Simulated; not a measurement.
A set of 12 reactions (substitution), with CCSD(T)/CBS values in kJ/mol:

| reaction | ΔE |
| --- | --- |
| `B[Te]C` + `CC(=N)O` → `C/N=C(\C)O` + `B[TeH]` | 47.2 |
| `N#CCC#N` + `C[SeH]` → `C[Se]CC#N` + `C#N` | -3.7 |
| `CC(C)(C)CO` + `O=CCO` → `O=CCOCO` + `CC(C)C` | 27.6 |
| `C[SiH2]B(F)F` + `C[NH][ZnH]` → `C[N](C)[ZnH]` + `FB(F)[SiH3]` | 70.8 |
| `N[SiH2]N[CH2][AlH2]` + HCl → `[AlH2][CH2]Cl` + `N[SiH2]N` | -25.9 |
| `[CH3][In]([SH])[SH]` + `BNCO` → `BNCOC` + `[SH][InH][SH]` | 82.2 |
| `BN=CBCF` + `[SH][SnH3]` → `FC[S][SnH3]` + `BC=NB` | 50.5 |
| `FC(F)(F)CBr` + CH₃SH → `CSC(F)(F)F` + `CBr` | 18.3 |
| `FCCC(F)(F)CF` + `OC[SeH]` → `OC[Se]CF` + `CC(F)(F)CF` | -9.3 |
| `C#CC[SiH3]` + `[AsH3]` → `[SiH3]C[AsH2]` + `C#C` | 3.6 |
| `C=CCSCC` + `O[Si](F)(F)F` → `C=CO[Si](F)(F)F` + `CCSC` | 51.6 |
| `C=C(N)CF` + `BO` → `BOC(=C)N` + `CF` | 50.0 |

Program: an electronic-structure code. Geometries: PBE0-D4/def2-TZVP. ΔE: electronic, gas phase. CCSD(T)/CBS adds triple-zeta CCSD(T) − MP2 to the extrapolated MP2 energy (def2 sets, frozen cores). This one scheme is used for every species. DFT in def2-TZVPP. B3LYP here is the variant with VWN-RPA as its local correlation; programs differ in this. def2 core potentials past Kr. For As, Br, In, Se, Sn, Te outer-core shells are correlated without core-valence functions, which leaves a few kJ/mol of doubt a bond. Scalar relativity is left out up to krypton. Each species was taken in one conformer, which may not be the lowest.

Q: Give the mean, mean absolute and largest difference (level minus CCSD(T)/CBS, kJ/mol) for: PBE-D4, B3LYP-D4, ωB97X-V, B2PLYP, r2SCAN, PBE0, HF/def2-TZVPP, SCS-MP2/def2-TZVPP, CCSD(T)/def2-TZVPP, HF/def2-QZVPP, SCS-MP2/def2-QZVPP, HF/CBS(def2), MP2/CBS(def2), CCSD/CBS(def2). (An estimate is asked.)

A: Computed: 
```
             level  mean  mean absolute  largest
            PBE-D4  -3.0            6.7     11.5
          B3LYP-D4  -3.8            6.9    -12.0
           ωB97X-V  -2.6            6.1    -13.5
            B2PLYP  -2.2            5.2    -11.0
            r2SCAN  -2.5            6.3     11.4
              PBE0  -1.0            6.4     13.7
     HF/def2-TZVPP  -3.4           12.2    -25.9
SCS-MP2/def2-TZVPP  -0.9            1.9     -4.7
CCSD(T)/def2-TZVPP  -0.5            2.6     -4.9
     HF/def2-QZVPP  -3.5           12.2    -25.6
SCS-MP2/def2-QZVPP  -0.6            1.1     -2.9
      HF/CBS(def2)  -3.5           12.2    -25.6
     MP2/CBS(def2)   1.6            4.3      9.6
    CCSD/CBS(def2)   0.4            1.8      3.1
```

The largest T1 diagnostic in the set is 0.017, for `BC=NB` (customary mark 0.02).

CCSD(T)/CBS is a level of theory with its own doubt, and the functionals carry their triple-zeta basis error, so these figures describe this set and don't rank the functionals.

Wall times of runs on species here (2 to 18 atoms): PBE-D4/def2-TZVPP single point (48 runs), 0.25 to 8.5 s each on 2 to 4 threads, plus one NVIDIA H100 GPU for 3 of the runs; wB97X-V/def2-TZVPP single point (48 runs), 0.6 to 25 s each on 2 to 4 threads, plus one NVIDIA H100 GPU for 3 of the runs; MP2/def2-QZVPP single point (35 runs), 4.4 to 45 s each on 2 to 4 threads, plus one NVIDIA H100 GPU for 4 of the runs; PBE0-D4/def2-TZVP vibrational analysis (36 runs), 1.5 s to 4 min each on 2 to 4 threads, plus one NVIDIA H100 GPU for 2 of the runs. They ran on various AMD EPYC, Arm Neoverse and Intel Xeon processors (where recorded). Some hosts and some GPUs were shared with other jobs. The program was a development build.
